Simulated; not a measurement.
Isolated molecules relaxed with PBE0-D4/def2-TZVP; ΔE leaves out vibrations. CCSD(T)/CBS adds triple-zeta CCSD(T) − MP2 to the extrapolated MP2 energy (def2 sets, frozen cores). Functionals use def2-TZVPP. HSE06 is defined as in plane-wave codes. For V outer-core shells are correlated without core-valence functions, which leaves a few kJ/mol of doubt a bond. Scalar relativity is left out up to krypton. Each species was taken in one conformer, which may not be the lowest.

Reaction (redistribution): `[CH3][Zn][F]` + `[NH]=[V]([F])([Cl])[Cl]` → `[F][Zn][Cl]` + `[CH3][V](=[NH])([F])[Cl]`

Problem. Is it downhill or uphill in electronic energy at CCSD(T)/CBS, and by how much? (Estimate.)

Solution. The calculation gave: Nearly level: ΔE = 0.00 eV.

Problem. What do these levels give: PBE0-D4, r2SCANh-D4, BHLYP-D4, BLYP, r2SCANh, r2SCAN0, HSE06, CCSD/def2-SVP, CCSD(T)/def2-SVP, MP2/def2-TZVPP, HF/def2-QZVPP, MP2/CBS(def2)? (Estimate.)

Solution. Computed: PBE0-D4 0.16, r2SCANh-D4 0.19, BHLYP-D4 -0.03, BLYP 0.36, r2SCANh 0.20, r2SCAN0 0.10, HSE06 0.16, CCSD/def2-SVP -0.06, CCSD(T)/def2-SVP 0.09, MP2/def2-TZVPP 0.51, HF/def2-QZVPP -0.47, MP2/CBS(def2) 0.42 eV.

Problem. What do rigid-rotor, harmonic-oscillator terms from PBE0-D4/def2-TZVP frequencies (298.15 K, 1 bar) make of the CCSD(T)/CBS value? (An estimate is asked.)

Solution. Computed: ΔZPE = -0.01 eV, ΔH = 0.00 eV, ΔS = 0 J/(mol·K), ΔG = 0.00 eV.

Largest T1 diagnostic among the species: 0.031, so the coupled-cluster value is less sure than usual.

From r2SCAN to r2SCAN0 (25 % exact exchange), in def2-TZVPP and without D4, ΔE moves by −0.17 eV. Leaving LDA and LC-ωPBE aside and taking each functional with its dispersion term where it has one, the values, not all of them listed here, spread over 0.40 eV, from BHLYP-D4 to BLYP-D4. LDA lies +0.08 eV from PBE without D4. At CCSD(T), def2-SVP lies +0.09 eV from the extrapolated value and def2-TZVPP +0.10 eV.

Wall-clock times of runs on species here (3 to 9 atoms): LC-wPBE/def2-TZVPP single point (3 runs), 0.95 to 3.7 s each; PBE0-D4/def2-TZVPP single point (4 runs), 0.75 to 4.5 s each; r2SCANh-D4/def2-TZVPP single point (4 runs), 1.3 to 8 s each; PBE0-D4/def2-TZVP relaxation (4 runs), 4.8 to 38 s each; PBE0-D4/def2-TZVP vibrational analysis (4 runs), 14 s to 2.7 min each; CCSD(T)/def2-TZVPP single point (2 runs), 93 s to 6 min each. They ran on 4 threads of Arm Neoverse V1 or Intel Xeon 6975P-C. The hosts were shared, and the program was a development build.
